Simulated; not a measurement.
Results of a calculation; reference values are marked as such.
Fr+, 86 electrons, occupied as [Rn] (the NIST ground configuration).

Code: a radial shooting solver on a logarithmic mesh with Libxc functionals. Model: Dirac Kohn-Sham, Slater X-alpha with alpha = 0.793, spin-unpolarised, spherical densities, point nucleus.

Energy parts (Ry):
| part | energy |
|---|---|
| total | -48769.7054 |
| kinetic | 58195.1230 |
| electron-nucleus | -124468.1511 |
| Hartree | 18484.1353 |
| exchange | -980.8125 |

Orbitals (lengths in bohr, moments of r in powers of bohr; <r^-3> diverges for s and p1/2; r(90%) holds 90 % of the orbital's charge):
orbital  occ.  eigenvalue (Ry)      <r^2>  r(90%)  <r^-3>   <1/r>  small-component weight
1s1/2       2        -7447.083  0.0003051  0.0272       -   111.6                1.12e-01
2s1/2       2        -1363.356   0.004534  0.0968       -   27.90                2.62e-02
2p1/2       2        -1312.968   0.003157  0.0842       -   27.83                2.63e-02
2p3/2       4        -1098.399   0.004328  0.0968   28960   21.39                2.27e-02
3s1/2       2        -337.1189    0.02931   0.235       -   10.20                8.90e-03
3p1/2       2        -314.1468    0.02646   0.227       -   10.11                8.86e-03
3p3/2       4        -265.3959    0.03266   0.251    7019   8.411                7.80e-03
3d3/2       4        -228.1361    0.02467   0.225    1243   8.317                7.70e-03
3d5/2       6        -217.9565    0.02634   0.232   986.1   7.956                7.43e-03
4s1/2       2        -82.09685     0.1379   0.501       -   4.361                3.16e-03
4p1/2       2        -71.90403     0.1385   0.506       -   4.252                3.06e-03
4p3/2       4        -59.52927     0.1676   0.556    1794   3.664                2.65e-03
4d3/2       4        -43.03399     0.1698   0.570   294.0   3.479                2.45e-03
4d5/2       6        -40.72496     0.1794   0.585   227.3   3.352                2.35e-03
4f5/2       6        -19.10168     0.1815   0.614   53.68   3.060                2.00e-03
4f7/2       8        -18.53172     0.1867   0.622   50.57   3.012                1.96e-03
5s1/2       2        -16.87070     0.6242    1.06       -   1.887                9.47e-04
5p1/2       2        -13.10407     0.6923    1.12       -   1.772                8.57e-04
5p3/2       4        -10.42091     0.8455    1.24   385.9   1.556                7.21e-04
5d3/2       4         -4.97524      1.160    1.48   48.72   1.313                5.35e-04
5d5/2       6         -4.60030      1.236    1.53   37.00   1.266                5.05e-04
6s1/2       2         -2.53144      3.409    2.50       -  0.7528                1.99e-04
6p1/2       2         -1.57636      4.580    2.93       -  0.6451                1.47e-04
6p3/2       4         -1.21955      5.919    3.34   49.05  0.5585                1.13e-04

The highest occupied level is 6p3/2 at -16.593 eV. For comparison, the ionisation energy in NIST's Atomic Spectra Database is 22 eV (semi-empirical). In exact Kohn-Sham theory the highest level is minus the ionisation energy, but local and semilocal functionals leave it too shallow, through self-interaction and a potential that decays too fast; potentials with the right tail come closer. The density falls to 0.001 e/bohr^3 at r = 4.17 bohr.

Time and hardware: the calculation behind this took 0.23 s on one thread (processor not recorded).
